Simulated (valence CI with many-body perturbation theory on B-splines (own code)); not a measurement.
## Mt XXXVIII: key properties

Level of theory: relativistic CI+MBPT: four valence electrons over a frozen Dirac-Fock core [Xe] 4f14, radial functions for each j: 7 s, 7 p, 8 d, 6 f, 4 g, 1 h, with the one-electron correlation potential Σ1, the two-electron term Σ2, the three-electron term Σ3, Breit, model QED; selected CI, second order for the rest, scaled by the run's own slope (own B-spline code, finite nucleus).

The last digits are not significant, and no measured levels were compared; by estimate large intervals hold to a few tenths of a per cent, small ones and those within an open d or f shell to about a per cent. Excitations out of the core, of the other parity, are not computed and may begin above about 123 eV (a cautious bound); beyond it only levels of the ground parity were kept, without lifetimes.

Levels are named by their leading jj configuration (3d3/2^4 stands for four electrons in 3d with j = 3/2), which in mixed levels can hold well under half, so a name can repeat and another be missing.

Rates and lifetimes use the calculated energies. Strong lines usually hold to 10 to 20 %, long lifetimes can be off by a factor of two.

Question: What is the ground level?

Answer: (5d3/2^4) J=0, composition 61 % 5d4 3P + 24 % 5d4 5D + 15 % 5d4 1S.

Question: Name the longest-lived excited levels whose lifetime is computed, and their main decay.

Answer: (5d3/2^3 5d5/2) J=3 at 295150 cm⁻¹ lives 42.7 ms, mostly by M1 to (5d3/2^3 5d5/2) J=4. The lifetime of (5d3/2^3 5d5/2) J=4 is too uncertain to give, and may be longer.

Question: How well does LS coupling describe the low levels?

Answer: Among the lowest 20 levels the leading LS term, summed over configurations, holds 49 % on average. For single configurations the figures are 49 % in LS and 99 % in jj coupling. Terms mix most in the J = 2 level at 287750 cm⁻¹, where the leading one holds 26 %.

Question: What is the ionisation energy?

Answer: 1312.6 eV; NIST lists 1311 ± 4 eV (theoretical).

Cost: the run behind this took 1.7 min of wall time on one thread of Intel Xeon at 2.3 GHz. The host was shared with other jobs, which can slow a run.
